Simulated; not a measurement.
`[BH2][SnH]([CH3])[SiH3]` and `[CH3][SnH]([SiH3])[Cl]` differ in one atom or group.

PBE0-D4/def2-TZVP geometries, multiplicity 1.

Elements past krypton have def2 core potentials.

| property | `[BH2][SnH]([CH3])[SiH3]` |
| --- | --- |
| LUMO energy (ωB97M-V/def2-TZVPP) / eV | -0.60 |
| HOMO–LUMO gap (PBE0/def2-TZVPP) / eV | 4.91 |
| HOMO–LUMO gap (PBE/def2-TZVPP) / eV | 2.96 |
| size of the dipole moment (ωB97M-V/def2-TZVPP) / D | 0.80 |
| HOMO energy (B3LYP/def2-TZVPP) / eV | -7.17 |
| LUMO energy (B3LYP/def2-TZVPP) / eV | -2.65 |

What does the change do to each property? (Best estimate.)

The calculation gave: 
| property | `[CH3][SnH]([SiH3])[Cl]` | shift |
| --- | --- | --- |
| LUMO energy (ωB97M-V/def2-TZVPP) / eV | 0.94 | 1.54 |
| HOMO–LUMO gap (PBE0/def2-TZVPP) / eV | 7.03 | 2.12 |
| HOMO–LUMO gap (PBE/def2-TZVPP) / eV | 5.08 | 2.12 |
| size of the dipole moment (ωB97M-V/def2-TZVPP) / D | 3.00 | 2.20 |
| HOMO energy (B3LYP/def2-TZVPP) / eV | -7.57 | -0.40 |
| LUMO energy (B3LYP/def2-TZVPP) / eV | -0.97 | 1.68 |

With PBE0 the HOMO falls by 0.42 eV and the LUMO rises by 1.70 eV, so the gap widens by about 2.12 eV. PBE moves the HOMO by -0.29 eV and ωB97M-V by -0.48 eV. Dipoles are sizes alone; their direction can turn.

B3LYP here is the variant with VWN-RPA as its local correlation; programs differ in this.

Positive LUMOs are unbound, so they and the gaps depend on the basis.

Wall times of runs on species here (11 to 13 atoms): PBE0-D4/def2-TZVPP single point (2 runs), 3.3 to 4.3 s each; B97M-V/def2-TZVPP single point, 13 s; wB97M-V/def2-TZVPP single point (2 runs), 11 to 17 s each; PBE0-D4/def2-TZVP relaxation (2 runs), 21 to 32 s each; PBE0-D4/def2-TZVP vibrational analysis, 3 min. They ran on 4 threads of Intel Xeon Platinum 8559C (where recorded). Some hosts were shared, so the times are rough. The program was a development build.
